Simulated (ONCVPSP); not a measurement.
**Dy: ONCV pseudisation with LDA (Perdew-Zunger), scalar-relativistic reference atom.**

dysprosium, optimised norm-conserving Vanderbilt (ONCV), made with ONCVPSP 4.0.1 (LDA (Perdew-Zunger), scalar-relativistic). Core [Kr] 4d10 4f9, reference 5s2 5p6 5d2 6s1. Waves: 5s+6s: rc 1.95 bohr, ncon 5, nbas 9, qcut 7.1 1/bohr, 2 projectors; 5p: rc 1.40 bohr, ncon 3, nbas 7, qcut 4.7 1/bohr, 2 projectors, debl 1.6 Ha; 5d: rc 2.55 bohr, ncon 3, nbas 7, qcut 4.2 1/bohr, 2 projectors, debl 1.5 Ha. Local part: polynomial inside 1.35 bohr (lpopt 5, dvloc0 2 Ha). Core correction: Teter function, fcfact 2, rcfact 1.05.

All-electron outer shells of the reference configuration (LDA (Perdew-Zunger), scalar-relativistic, ld1.x):

```csv
shell,level (eV),outermost node (bohr),outermost maximum (bohr)
5s,-51.61,0.63,1.14
5p,-27.36,0.67,1.30
4f,-8.07,–,0.53
6s,-4.04,1.55,3.31
5d,-1.77,0.76,1.98
```

(1) Does the generator finish with these settings?

## Answers

(1) No. ONCVPSP 4.0.1 stopped with "sratom123: lschfb convergence ERROR n,l,iter= 4 3 4": the all-electron bound-state solver failed for one shell.

The ONCVPSP run behind this lasted 0.06 s of wall time on one thread (processor not recorded).
